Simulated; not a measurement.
Results of a calculation; reference values are marked as such.
Dispersion coefficients C6 (hartree bohr^6) between ground-configuration atoms and ions, from the Casimir-Polder integral (3/pi) of alpha_A(iw) alpha_B(iw). Level of theory: scalar-relativistic Kohn-Sham, LDA (Slater exchange, Perdew-Wang correlation), spin-polarised, spherical densities, finite nucleus; open shells are filled with parallel spins first; Fermi nuclear charge, rms radius of each element as measured or else 0.836 A^(1/3) + 0.57 fm (a radial shooting solver on a logarithmic mesh with Libxc functionals). Response by self-consistent Sternheimer equations with the Hartree and adiabatic LDA kernel, the relativistic mass of each level held fixed and spin-orbit coupling left out.

\begin{tabular}{lrrrrrrr}
C6 & Al & Al+ & Al2+ & Al3+ & Al4+ & Al5+ & Al6+ \\ \hline
Al & 578.9 &  &  &  &  &  &  \\
Al+ & 254.4 & 115.9 &  &  &  &  &  \\
Al2+ & 134.2 & 61.05 & 32.20 &  &  &  &  \\
Al3+ & 5.324 & 2.833 & 1.562 & 0.2651 &  &  &  \\
Al4+ & 4.108 & 2.183 & 1.203 & 0.2045 & 0.1579 &  &  \\
Al5+ & 3.481 & 1.838 & 1.009 & 0.1635 & 0.1263 & 0.1012 &  \\
Al6+ & 3.304 & 1.724 & 0.9399 & 0.1370 & 0.1058 & 0.08505 & 0.07210 \\
\end{tabular}

Static polarisabilities (bohr^3): Al ([Ne] 3s2 3p1) 65.84, Al+ ([Ne] 3s2) 23.31, Al2+ ([Ne] 3s1) 12.49, Al3+ ([Ne]) 0.2831, Al4+ ([He] 2s2 2p5) 0.2199, Al5+ ([He] 2s2 2p4) 0.1899, Al6+ ([He] 2s2 2p3) 0.1861. The combination rule 2 Ca Cb / ((alpha_b/alpha_a) Ca + (alpha_a/alpha_b) Cb) gives 2.645 for Al3+-Al+, against 2.833 from the integral.

Timing: 7 timed runs behind this needed 0.25 to 0.5 s of wall time each (median 0.31 s), on one thread (processor not recorded).
